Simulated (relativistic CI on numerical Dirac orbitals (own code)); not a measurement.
# Line list: Electric-dipole lines, Lr⁹⁶⁺

Calculated at this level of theory: Dirac-Coulomb-Breit CI, KLI orbitals optimised for each configuration, model QED (radiative potential, 1s self-energy scaled to tabulated hydrogen-like ionisation energies), unscaled Slater integrals (own radial code, finite nucleus).

Configuration list (outside the closed core 1s2): 2s²2p³, 2s2p⁴, 2p⁵, 2s²2p²3s, 2s²2p²3p, 2s²2p²3d, 2p⁴3s, 2p⁴3p, 2p⁴3d, 2s2p³3s, 2s2p³3p, 2s²2p²4s, 2s2p³3d, 2s²2p²4p, 2s²2p²4d, 2s²2p²4f. Levels of other configurations are missing.

| λ vac (Å) | Lower | Upper | A (s⁻¹) | E lower (eV) | E upper (eV) |
| --- | --- | --- | --- | --- | --- |
| 0.4735 | 2s²2p³ ²D°5/2 [3] | 2s²2p²3d ²F7/2 [173] | 6.77e+15 | 7050.4 | 33232.7 |
| 0.4755 | 2s²2p³ ²P°3/2 [1] | 2s²2p²3d ²D3/2 [56] | 7.12e+15 | 0.0 | 26071.8 |
| 0.4756 | 2s²2p³ ²P°3/2 [1] | 2s²2p²3d ²D5/2 [55] | 8.72e+15 | 0.0 | 26066.6 |
| 0.4758 | 2s2p⁴ ⁴P5/2 [5] | 2s2p³3d ⁴F°7/2 [198] | 5.73e+15 | 7636.7 | 33697.3 |
| 0.6363 | 2s²2p³ ⁴S°3/2 [2] | 2s²2p²3d ²D5/2 [66] | 6.61e+15 | 7033.6 | 26518.1 |
| 0.6367 | 2s²2p³ ²D°5/2 [3] | 2s²2p²3d ²F7/2 [67] | 9.39e+15 | 7050.4 | 26524.0 |
| 0.6370 | 2s²2p³ ⁴S°3/2 [2] | 2s²2p²3d ²F5/2 [65] | 2.07e+15 | 7033.6 | 26498.3 |
| 0.6370 | 2s²2p³ ⁴S°3/2 [2] | 2s²2p²3d ²P3/2 [64] | 3.74e+15 | 7033.6 | 26497.0 |
| 0.6375 | 2s²2p³ ²D°5/2 [3] | 2s²2p²3d ²F5/2 [65] | 2.67e+15 | 7050.4 | 26498.3 |
| 0.6386 | 2s2p⁴ ⁴P5/2 [5] | 2s2p³3d ⁴D°7/2 [82] | 7.91e+15 | 7636.7 | 27050.8 |
| 0.6388 | 2s²2p³ ²P°3/2 [1] | 2s²2p²3d ²D5/2 [18] | 5.87e+15 | 0.0 | 19410.4 |
| 0.6388 | 2s2p⁴ ⁴P5/2 [5] | 2s2p³3d ²D°5/2 [81] | 4.44e+15 | 7636.7 | 27045.8 |
| 0.6393 | 2s²2p³ ²P°1/2 [4] | 2s²2p²3d ²D3/2 [68] | 5.78e+15 | 7147.8 | 26542.7 |
| 0.6397 | 2s2p⁴ ²P3/2 [7] | 2s2p³3d ²D°5/2 [86] | 8.32e+15 | 7815.8 | 27196.2 |
| 1.5791 | 2s²2p³ ²D°5/2 [3] | 2s2p⁴ ²D3/2 [11] | 5.55e+14 | 7050.4 | 14901.9 |
| 1.5863 | 2s²2p³ ²P°3/2 [1] | 2s2p⁴ ²P3/2 [7] | 6.80e+14 | 0.0 | 7815.8 |
| 1.8237 | 2s²2p²3d ²G7/2 [53] | 2s²2p²4f ²H°9/2 [157] | 1.21e+15 | 26046.4 | 32844.8 |
| 1.8272 | 2s²2p²3d ²D3/2 [17] | 2s²2p²4f ²F°5/2 [42] | 1.19e+15 | 18950.0 | 25735.6 |
| 1.9234 | 2s²2p²3d ²G9/2 [63] | 2s²2p²4f ²H°11/2 [165] | 1.22e+15 | 26485.9 | 32932.0 |
| 1.9333 | 2s²2p²3d ²D5/2 [18] | 2s²2p²4f ²F°7/2 [43] | 1.20e+15 | 19410.4 | 25823.3 |

Terms are leading LS components. Brackets give the number of a level in order of energy, since labels repeat. The list gives strong lines, with weight on those to low levels, without lines whose two gauges differ by over a factor of 2.5, among the lowest 200 of 359 levels, so that lines to higher ones, which can be the strongest, are missing. Levels whose partners in the same complex of configurations lie outside the list can be far off, and so can their lines. Rates are taken at the computed energies, electric ones in the length gauge.

At this charge energies of transitions that change n are usually good to better than 1 %, and those within a shell (Δn = 0) to a few per cent.

LS names give the leading component of a level, which can be under half, so a name can repeat, a term be missing and a line seem to break the LS rules.

The run behind this took 0.67 s of wall time on one thread (processor not recorded).
